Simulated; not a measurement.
The numbers below are computed, except where a source is named.
Valence configurations of Ts I (all share [Rn]). Code: a radial shooting solver on a logarithmic mesh with Libxc functionals. Model: scalar-relativistic Kohn-Sham, PBE, spin-unpolarised, spherical densities, finite nucleus; Fermi nuclear charge, rms radius 6.13 fm (estimated from 0.836 A^(1/3) + 0.57 fm). Energies are relative to 5f14 6d10 7s2 7p5; eigenvalues in eV.

| valence | E (eV) | e(5f) | e(6d) | e(7p) | e(7s) |
|---|---|---|---|---|---|
| 5f14 6d10 7s2 7p5 | 0.000 | -140.19 | -31.191 | -6.160 | -24.575 |
| 5f14 6d10 7s1 7p6 | 18.729 | -142.46 | -33.109 | -6.891 | -25.947 |
| 5f14 6d9.5 7s2 7p5.5 | 12.820 | -142.59 | -32.881 | -6.607 | -25.621 |
| 5f13 6d10 7s2 7p6 | 139.84 | -152.71 | -36.071 | -7.091 | -27.059 |
| 5f14 6d9 7s2 7p6 | 26.259 | -144.99 | -34.551 | -7.046 | -26.646 |

A standard periodic table (an extrapolation for this element) lists [Rn] 5f14 6d10 7s2 7p5 as the ground configuration; this level of theory agrees among the configurations tried. The energies are those of spherical spin-averaged densities, not of single terms.

Timing: 5 timed runs behind this needed 0.25 s of wall time each, on one thread of Arm Neoverse N1. The hosts were shared, so the times are rough.
